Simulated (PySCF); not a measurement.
A side-by-side comparison of computed properties.

First species: C5H8O2S.
SMILES: `CC1=CCCS1(=O)=O`

Second species: C₄H₇FO₄.
Cartesian coordinates in Å at the GFN2-xTB level; atoms count from 1:
```xyz
16
C4H7FO4 angstrom
O      2.7823   -0.2960    0.5475
C      1.7316   -1.0418    0.0238
C      0.3675   -0.3764    0.2556
F      0.0615   -0.4072    1.6187
O      0.4439    0.9492   -0.1184
C     -0.8198    1.5820   -0.0853
O     -1.7570    0.8819   -0.8429
C     -1.8583   -0.4284   -0.3760
O     -0.6045   -1.0842   -0.4071
H      2.6959    0.6171    0.2453
H      1.7302   -2.0108    0.5251
H      1.8253   -1.1907   -1.0606
H     -0.6867    2.5637   -0.5403
H     -1.1536    1.6732    0.9635
H     -2.2554   -0.4457    0.6544
H     -2.5103   -0.9770   -1.0557
```

Levels: PBE0/def2-SVPD for HOMO energy, LUMO energy, HOMO–LUMO gap and static isotropic polarisability; TDDFT PBE0/def2-SVPD for lowest singlet excitation; TDA PBE0/def2-SVPD for lowest triplet excitation (Tamm–Dancoff). Geometries: GFN2-xTB. Each structure is a single optimised conformer of the isolated species, non-relativistic unless stated; the electronic structure was computed with PySCF and density fitting.

Values for the first species:

| Quantity | Value |
| --- | --- |
| HOMO energy | -7.88 eV |
| LUMO energy | -0.58 eV |
| HOMO–LUMO gap | 7.30 eV |
| Lowest singlet excitation | 6.20 eV |
| Lowest triplet excitation (Tamm–Dancoff) | 4.37 eV |
| Static isotropic polarisability | 81.6 au |

Estimate the same properties for the second species, and the change in each.

```tsv
property	first	second	second less first
HOMO energy	-7.88 eV	-8.26 eV	-0.38 eV
LUMO energy	-0.58 eV	0.53 eV	+1.11 eV
HOMO–LUMO gap	7.30 eV	8.79 eV	+1.49 eV
lowest singlet excitation	6.20 eV	7.48 eV	+1.28 eV
lowest triplet excitation (Tamm–Dancoff)	4.37 eV	7.17 eV	+2.80 eV
static isotropic polarisability	81.6 au	63.2 au	-18.4 au
```

On the first: No computed singlet falls in the visible range (750 to 380 nm, 1.65 to 3.26 eV); S1 lies 2.94 eV above its blue end. The vertical singlet–triplet gap S1 − T1 is 1.83 eV (TDDFT singlet less Tamm–Dancoff triplet; S1: HOMO−1→LUMO, weight 0.92; T1: HOMO→LUMO, weight 0.85).

On the second: The polarisability is 9.36 Å³ as a volume (1 au = 0.148185 Å³), or 0.88 au for each of the 72 electrons. The principal polarisabilities are 55.4, 63.6 and 70.6 au; their mean is the isotropic value.

Cost: of two timed runs behind this (TDDFT PBE0/def2-SVPD; inputs of 16 atoms), the shorter took 29 s of wall time and the longer 44 s, on one thread of AMD EPYC 9R45 or Arm Neoverse V1. The hosts were shared, so the times are rough.
